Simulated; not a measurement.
Reactions of `CB(C)S`.

Program: an electronic-structure code. Geometries: PBE0-D4/def2-TZVP. ΔE: electronic, gas phase. CCSD(T)/CBS adds triple-zeta CCSD(T) − MP2 to the extrapolated MP2 energy (def2 sets, frozen cores). This one scheme is used for every species. For Br, Ge outer-core shells are correlated without core-valence functions, which leaves a few kJ/mol of doubt a bond. Scalar relativity is left out up to krypton. Each species was taken in one conformer, which may not be the lowest.

Problem. Order these by ΔE at CCSD(T)/CBS, lowest first. (Estimate.)
A. `CB(C)S` + HBr → `CB(S)Br` + CH₄
B. `CB(C)S` + `[CH3][GeH]([SH])[Cl]` → `C[S][GeH]([CH3])[Cl]` + `CBS`
C. `CB(C)S` + `NBS` → `CNBS` + `CBS`
D. `CB(C)S` + `O[SiH3]` → `CB(S)O[SiH3]` + CH₄
E. `CB(C)S` + CH₃SH → `CSB(C)C` + H₂S
F. `CB(C)S` + CH₃OH → `COB(C)S` + CH₄
G. `CB(C)S` + H₂ → `CBS` + CH₄

Solution. F (-1.35 eV), D (-1.26 eV), A (-0.85 eV), G (-0.23 eV), E (-0.05 eV), B (+0.66 eV), C (+0.81 eV).

Largest T1 diagnostic: 0.013, for `CBS`.

Wall-clock times of runs on species here: PBE0-D4/def2-TZVP vibrational analysis (17 runs), 0.15 s to 5.2 min each. They ran on 2 to 4 threads of various AMD EPYC, Arm Neoverse and Intel Xeon processors (where recorded), plus one NVIDIA H100 GPU for 3 of the runs. Some shared hosts and GPUs; development build.
